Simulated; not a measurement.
# Energy profile

The step: C₂H₆Zn ([CH3][Zn][CH3]) + C₃H₆O (CC(C)=O) → C₅H₁₂OZn ([CH3][Zn][O][C]([CH3])([CH3])[CH3]); bonds formed: Zn1–O4, C2–C5; bonds broken: Zn1–C2 (atoms numbered as in the saddle structure below).

Zn1  (-0.927, 0.294, -1.033)
C2  (-0.301, -1.335, 0.232)
C3  (-2.286, 0.341, -2.426)
O4  (0.349, 1.506, -0.209)
C5  (0.776, 0.558, 0.564)
C6  (0.421, 0.681, 2.022)
C7  (2.151, 0.025, 0.261)
H8  (-1.313, -1.492, 0.628)
H9  (-0.157, -1.990, -0.638)
H10  (0.389, -1.685, 0.993)
H11  (-1.855, 0.697, -3.364)
H12  (-3.092, 1.024, -2.146)
H13  (-2.714, -0.649, -2.593)
H14  (0.702, -0.193, 2.608)
H15  (-0.641, 0.888, 2.148)
H16  (0.974, 1.549, 2.402)
H17  (2.423, -0.837, 0.870)
H18  (2.248, -0.223, -0.796)
H19  (2.852, 0.840, 0.476)
(Å)

Electronic energies by CCSD(T) at an estimated basis limit (MP2 extrapolated from triple and quadruple zeta, plus CCSD(T) − MP2 in triple zeta), on PBE0-D4/def2-TZVP structures; C$_{5}$H$_{12}$OZn, singlet; no counterpoise correction. Program: an electronic-structure code. Basis: def2-TZVPP and def2-QZVPP. Cores are frozen in the correlated methods. The 3s and 3p shells of Cu and Zn are frozen; filled d shells are correlated. Extrapolation: Hartree–Fock as exp(−7.88 √X), correlation as X^−2.97.

**Question.** Give the profile in kJ/mol, counted from the separated reactants. (Judge from chemistry; the value comes from the calculation.)

**Answer.** Computed:
```tsv
point	kJ/mol
separated: C$_{2}$H$_{6}$Zn (linked as [CH3][Zn][CH3]; Zn1, C2, C3, H8, H9, H10, H11, H12, H13; singlet) + C$_{3}$H$_{6}$O (linked as [CH3][C]([CH3])[O]; O4, C5, C6, C7, H14, H15, H16, H17, H18, H19; singlet)	0.0
start structure	-27.3
saddle	78.6
end structure	-107.3
```

T1 diagnostic: at most 0.015.

For scale, one of the runs: CCSD(T)/def2-TZVPP, 418 basis functions, launched by `dft run in.yaml --threads 5 --pin off --events-out ev --progress --plain --max-ram 66560MiB --backend cuda --devices 0, --max-vram 37GiB`. The run took 41 s on 5 CPU threads of an AMD EPYC 7R13 and a share of one NVIDIA H100 (shared host), with 0.97 GiB of host memory at its peak.
